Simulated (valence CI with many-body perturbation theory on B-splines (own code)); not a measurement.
From CI to CI+MBPT in Md XX

Calculated by valence CI with perturbative core correlation (CI+MBPT): four valence electrons over a frozen Dirac-Fock core [Xe] 4f14 5d10, a basis of 8 s, 8 p, 9 d, 9 f, 6 g, 3 h, 2 i functions for each j, with the one-electron correlation potential Σ1, the two-electron term Σ2, the three-electron term Σ3, Breit, model QED; selected CI, second order for the rest (own B-spline code, finite nucleus).

No measured levels were compared; by estimate terms of the open shell hold to a few per cent of their energy, and close levels can change places; configurations with another count of f electrons can be misplaced by thousands of cm⁻¹. Core correlation moves these levels by up to 26000 cm⁻¹, and in measured spectra 5 to 20 % of such shifts remained as error; rates that hang on mixing are uncertain with them.

Each rung adds one term. CI alone is the Dirac-Coulomb CI over the frozen core; QED comes last and gives the full result, which names the levels. Energies are above (5f5/2^2 6s^2) J=4 on the same rung, in cm⁻¹. A blank means that the level has no clear partner on that rung.

Levels are named by their leading jj configuration (3d3/2^4 stands for four electrons in 3d with j = 3/2), which in mixed levels can hold well under half, so a name can repeat and another be missing.

```
                 Level  CI alone    + Σ1    + Σ2    + Σ3  + Breit    Full
    (5f5/2^2 6s^2) J=2     10146   10207   10133   10182    10282   10297
(5f5/2 5f7/2 6s^2) J=5     25444   26477   26942   26889    26102   26218
(5f5/2 5f7/2 6s^2) J=4     30760   31779   32853   32892    32184   32309
(5f5/2 5f7/2 6s^2) J=3     31730   32767   33247   33237    32564   32683
    (5f5/2^2 6s^2) J=0     41336   41554   40188   40374    40546   40583
(5f5/2 5f7/2 6s^2) J=6     43662   45137   45107   45053    43907   44064
(5f5/2 5f7/2 6s^2) J=2     49285   50354   49698   49760    49138   49256
(5f5/2 5f7/2 6s^2) J=1     57837   58969   57492   57622    57090   57212
    (5f7/2^2 6s^2) J=4     59547   61642   62951   62946    61460   61697
    (5f7/2^2 6s^2) J=6     66568   68286   67135   67076    65731   65926
    (5f7/2^2 6s^2) J=2                     79900   80018    79001   79260
(5f5/2 6s^2 6p1/2) J=3     69044   66627   83937   83447    88526   89481
(5f5/2 6s^2 6p1/2) J=2                     96589   95709   100372  101282
    (5f7/2^2 6s^2) J=0    112392  114144  116656  116850   116015  116275
(5f7/2 6s^2 6p1/2) J=3    102199  100816  117683  117302   121610  122681
(5f7/2 6s^2 6p1/2) J=4    106798  105462  123343  122127   126303  127362
      (5f5/2^3 6s) J=4    172962  175517  164696  164938   161690  158392
      (5f5/2^3 6s) J=5    181019  183726  173574  173746   170355  167071
      (5f5/2^3 6s) J=1    192955  195569  184858  185220   182162  178878
```

**Question.** How does the ionisation energy move along the ladder, and which term matters most?

**Answer.** CI alone 393.46, + Σ1 396.05, + Σ2 397.97, + Σ3 397.89, + Breit 397.94, + QED 398.03 eV. The largest step is Σ1, 2.59 eV. NIST lists 412 ± 21 eV (theoretical).

Time and hardware: the run behind this took 7.3 min of wall time on one thread of Arm Neoverse V1. The host was shared with other jobs, which can slow a run.
